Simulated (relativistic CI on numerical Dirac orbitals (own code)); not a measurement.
Radial Dirac CI calculation of Pa42+.

Command:

```sh
python run_levels.py task.json out
```

Input:

```
atom Pa  Z=91  charge=42  electrons=49
nucleus A=231  rms_radius_fm=5.6995
hamiltonian dirac-coulomb  breit=on  qed=on  c_scale=0.8
orbitals kli  potential=per-configuration
slater_scale 1
correlation none
mixing on
grid step=0.0125 r_max=4.7
scf mixing=0.4 start=green max_iterations=150 tolerance=2e-08 node_fill=0.01
configurations
  [Kr] 4d10 4f3
  [Kr] 4d10 4f2 5s
end
```

Output:

```
SCF 1: [Kr] 4d10 4f3
 iter      energy (Ha)   residual   last orbital (Ha)
    1    -27821.809020   9.03e+00   -132.55252
    2    -28130.173483   4.89e+00   -100.91916
    3    -28249.774630   3.09e-01    -71.63678
    4    -28250.341511   1.99e-01    -72.73159
    5    -28250.537347   9.63e-03    -71.55917
    6    -28250.538198   4.92e-04    -71.51093
    7    -28250.538150   1.95e-04    -71.50671
    8    -28250.538135   3.41e-06    -71.50798
    9    -28250.538135   2.10e-06    -71.50797
   10    -28250.538135   2.26e-09    -71.50795
SCF 2: [Kr] 4d10 4f2 5s
 iter      energy (Ha)   residual   last orbital (Ha)
    1    -27826.764811   9.01e+00    -96.13148
    2    -28124.771355   4.89e+00    -79.74063
    3    -28241.308846   2.96e-01    -63.74933
    4    -28241.769930   1.92e-01    -63.92445
    5    -28241.949246   8.85e-03    -63.21205
    6    -28241.949945   6.22e-04    -63.19325
    7    -28241.949884   2.01e-04    -63.19077
    8    -28241.949870   3.49e-06    -63.19124
    9    -28241.949870   2.02e-06    -63.19124
   10    -28241.949870   2.24e-08    -63.19123
   11    -28241.949870   6.36e-10    -63.19123
orbital energies (Ha): 3d5/2 -187.8282  4s -120.0224  4p1/2 -113.7223  4p3/2 -95.1551  4d3/2 -86.0736  4d5/2 -83.1733  4f5/2 -72.3276  4f7/2 -71.5080
configuration averages (Ha): Dirac-Coulomb, Breit, QED
  4f3                         -28250.538135   63.035969   49.416260
  4f2 5s                      -28241.949870   63.120573   49.519777
levels: no., configuration, term, J, E (cm-1), weight
   1 4f3                    4I*  9/2              0.0  0.59
   2 4f3                    2D*  3/2          62991.0  0.43
   3 4f3                    4G*  5/2         101490.3  0.42
   4 4f3                    4I*  11/2        147389.9  0.87
   5 4f3                    2G*  9/2         179668.2  0.35
   6 4f3                    2K*  13/2        198619.1  0.54
   7 4f3                    4F*  5/2         204166.9  0.64
   8 4f3                    4S*  3/2         206033.6  0.37
   9 4f3                    2G*  7/2         206164.7  0.54
  10 4f3                    2L*  15/2        226896.7  0.45
  11 4f3                    4G*  7/2         234756.5  0.60
  12 4f3                    4D*  1/2         253425.6  0.62
  13 4f3                    2I*  11/2        253727.1  0.44
  14 4f3                    4D*  5/2         254197.3  0.38
lowest total energy -28139.681312 Ha
end: converged
```

Against the reference input this run has: node fill of the KLI weights 0.01, speed of light × 0.8. The reference run ends at -26146.092897 Ha with Breit and QED terms. With a changed speed of light or nuclear radius the levels are not those of the real ion, and the QED model is not rescaled.
